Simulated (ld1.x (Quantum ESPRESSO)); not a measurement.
## Scattering properties, TM potential for Ac (Z = 89)

Ac (Z = 89), norm-conserving Troullier–Martins (Kleinman–Bylander form), made with ld1.x (Quantum ESPRESSO) 7.5 (PBE, scalar-relativistic). Core [Rn], reference 6d1 7s2 7p0. Waves: 7s (bound): rc 3.05 bohr; 7p (bound, empty): rc 3.40 bohr; 5f channel at -0.2 Ry: rc 3.15 bohr; 6d (bound): rc 3.30 bohr. Local part: the d channel. Core correction: none.

The phase is arctan(r·u′/u) with u = r·R(r), unwrapped; energies in Ry, scanned from -2 to 5 Ry. A pole is an energy at which the radial function vanishes at the test radius. The pseudo phase is shifted by a multiple of π to meet the all-electron one at the reference energy, and phase errors are pseudo minus all-electron; the curves can meet again beyond the range given. Levels narrower than the energy grid can be missing from the lists of poles.

Q: For each channel, where are the poles, and over which energies does the pseudopotential scatter like the atom?

A:

```json
{"channel": "s", "radius (bohr)": "3.69", "reference energy (Ry)": "-0.29", "poles, all-electron": "1.18", "poles, pseudo": "-0.51, 1.31, 4.43", "unbroken range about the reference energy with phases within 0.05 rad": "-0.4 to 2.6", "phase error 1 Ry above the reference energy (rad)": "+0.024"}
{"channel": "p", "radius (bohr)": "3.69", "reference energy (Ry)": "-0.09", "poles, all-electron": "-1.39, 2.36", "poles, pseudo": "0.05, 4.34", "unbroken range about the reference energy with phases within 0.05 rad": "-0.7 to 0.0", "phase error 1 Ry above the reference energy (rad)": "-2.071"}
{"channel": "d", "radius (bohr)": "3.69", "reference energy (Ry)": "-0.17", "poles, all-electron": "0.40, 4.26", "poles, pseudo": "0.40, 3.90", "unbroken range about the reference energy with phases within 0.05 rad": "below 1.5", "phase error 1 Ry above the reference energy (rad)": "-0.006"}
{"channel": "f", "radius (bohr)": "3.69", "reference energy (Ry)": "-0.20", "poles, all-electron": "0.11, 2.70", "poles, pseudo": "0.13, 3.33", "unbroken range about the reference energy with phases within 0.05 rad": "below 0.0", "phase error 1 Ry above the reference energy (rad)": "+0.085"}
```

Note: ghost state, extra bound levels that the all-electron valence spectrum of the same l lacks: s at -6.9 eV. A true bound ghost makes a file unfit for plane-wave use.

Phases in the s channel:

| E (Ry) | all-electron | pseudo |
| --- | --- | --- |
| -2.00 | 1.345 | 4.473 |
| -1.52 | 1.291 | 4.415 |
| -1.04 | 1.183 | 4.296 |
| -0.56 | 0.840 | 3.814 |
| -0.08 | -0.705 | -0.677 |
| 0.40 | -1.356 | -1.327 |
| 0.88 | -1.516 | -1.494 |
| 1.36 | -1.598 | -1.579 |
| 1.84 | -1.662 | -1.647 |
| 2.32 | -1.736 | -1.739 |
| 2.80 | -1.869 | -2.031 |
| 3.28 | -2.332 | -4.220 |
| 3.76 | -3.997 | -4.595 |
| 4.24 | -4.449 | -4.688 |
| 4.72 | -4.574 | -4.744 |

Timing: the calculation behind this took 4.1 s on one thread (processor not recorded).
